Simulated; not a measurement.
The numbers below are computed, except where a source is named.
Hs V, configuration [Rn] 5f14 6d4. Code: a radial shooting solver on a logarithmic mesh with Libxc functionals. Model: scalar-relativistic Kohn-Sham, PBE, spin-unpolarised, spherical densities, point nucleus.

Normalised radial functions P(r) = r R(r), r in bohr:

r               6p       5f       6d
0.0005396   0.0019   0.0000   0.0000
0.0007255   0.0030   0.0000   0.0000
0.0009754   0.0048   0.0000   0.0000
0.001322    0.0076   0.0000   0.0000
0.001777    0.0118   0.0000   0.0001
0.002409    0.0186   0.0000   0.0002
0.003239    0.0288   0.0000   0.0005
0.004354    0.0439   0.0000   0.0010
0.005901    0.0664   0.0001   0.0022
0.007934    0.0966   0.0002   0.0046
0.01067     0.1348   0.0006   0.0095
0.01446     0.1779   0.0016   0.0194
0.01944     0.2111   0.0045   0.0373
0.02613     0.2119   0.0119   0.0677
0.03541     0.1470   0.0307   0.1144
0.04761     0.0018   0.0725   0.1689
0.06453    -0.1911   0.1600   0.2072
0.08676    -0.2940   0.3073   0.1788
0.1166     -0.1603   0.5056   0.0432
0.1581      0.1960   0.6746  -0.1699
0.2125      0.4042   0.6350  -0.2832
0.2858      0.1143   0.2438  -0.1266
0.3873     -0.4519  -0.4513   0.2403
0.5207     -0.5029  -1.0576   0.4216
0.7         0.1754  -1.2353   0.1520
0.9487      0.9154  -0.9711  -0.4043
1.276       1.0354  -0.5606  -0.8037
1.729       0.6507  -0.2306  -0.8341
2.324       0.2484  -0.0669  -0.5734
3.125       0.0535  -0.0120  -0.2620
4.235       0.0052  -0.0010  -0.0687
5.694       0.0002  0.0000  -0.0092

6p: eigenvalue -89.412 eV, 4 radial nodes at r = 0.0478, 0.135, 0.304, 0.658 bohr, <r> = 1.27 bohr, 90 % of the charge inside 1.82 bohr. 5f: eigenvalue -85.975 eV, 1 radial node at r = 0.321 bohr, <r> = 0.798 bohr, 90 % of the charge inside 1.22 bohr. 6d: eigenvalue -44.237 eV, 3 radial nodes at r = 0.124, 0.319, 0.765 bohr, <r> = 1.76 bohr, 90 % of the charge inside 2.57 bohr.

Cost: the run behind this took 0.22 s (wall time) on one thread (processor not recorded).
